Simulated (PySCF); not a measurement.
Compound: [OsCp(CO)2(CS)]+, C8H5O2OsS (charge +1 and singlet state).
Bonds: Os1–C2, Os1–C3, Os1–C4, Os1–C5, Os1–C6, Os1–C12, Os1–C14, Os1–C16, C2–C3, C2–C6, C3–C4, C4–C5, C5–C6, C12–O13, C14–O15, C16–S17. Hydrogens: H7 on C2; H8 on C3; H9 on C4; H10 on C5; H11 on C6.

Computed, not measured: PBE0-D3(BJ)/def2-SVP geometry optimisation, gas phase, def2 core potentials past Kr (PySCF 2.14.0).

(1) Give the optimised bond lengths and angles.

Answers

(1) 
| bond | length (Å) |
| --- | --- |
| Os1–C2, Os1–C3, Os1–C4 | 2.277 |
| Os1–C5, Os1–C6 | 2.298 |
| Os1–C12, Os1–C14 | 1.923 |
| Os1–C16 | 1.906 |
| C2–C3, C2–C6 | 1.433 |
| C2–H7 and 4 like bonds | 1.090 |
| C3–C4, C5–C6 | 1.419 |
| C4–C5 | 1.440 |
| C12–O13, C14–O15 | 1.135 |
| C16–S17 | 1.529 |

Bonds in one row agree within 0.01 Å and their mean is given. A selection of angles:
| angle | degrees |
| --- | --- |
| C2–Os1–C3 | 36.6 |
| C2–Os1–C4 | 61.1 |
| C2–Os1–C12 | 103.2 |
| C2–Os1–C14 | 157.2 |
| C2–Os1–C16 | 107.2 |
| C3–Os1–C4 | 36.4 |
| C3–Os1–C12 | 138.0 |
| C3–Os1–C14 | 131.0 |
| C3–Os1–C16 | 92.5 |
| C4–Os1–C12 | 154.6 |
| C4–Os1–C14 | 98.9 |
| C4–Os1–C16 | 112.8 |
| C5–Os1–C12 | 119.2 |
| C5–Os1–C14 | 96.7 |
| C5–Os1–C16 | 149.3 |
| C6–Os1–C12 | 94.6 |
| C6–Os1–C14 | 125.6 |
| C6–Os1–C16 | 143.5 |
| C12–Os1–C14 | 90.9 |
| C12–Os1–C16 | 90.3 |
| Os1–C2–C3 | 71.9 |
| Os1–C2–C6 | 72.5 |
| Os1–C2–H7 | 124.3 |
| C3–C2–C6 | 107.4 |
| C3–C2–H7 | 126.2 |
| Os1–C3–H8 | 121.9 |
| C2–C3–C4 | 108.5 |
| Os1–C12–O13 | 177.3 |
| Os1–C16–S17 | 176.7 |

Torsions: C2–Os1–C4–C3 -37° (synclinal); C2–Os1–C5–C4 -80° (synclinal). The mirror-image conformer, all signs reversed, is as good.

The C–Os distances run from 1.906 Å (Os1–C16) to 2.299 Å (Os1–C5), a spread of 0.393 Å. The C–C distances run from 1.416 Å (C5–C6) to 1.440 Å (C4–C5), a spread of 0.024 Å. Os1 (osmium bonded to 8 C) has angles from 35.9° to 157.2°.

Point group: near Cs, missed by 0.32 Å at most; the miss may be what the optimiser left on a soft mode. Not checked by PBE0-D3(BJ)/def2-SVP frequencies.

The PBE0-D3(BJ)/def2-SVP geometry optimisation behind this (17 atoms in its input) took 17 min of wall time on one thread of Arm Neoverse N1, with a peak memory of 1.4 GiB. The host was shared, so the time is rough.
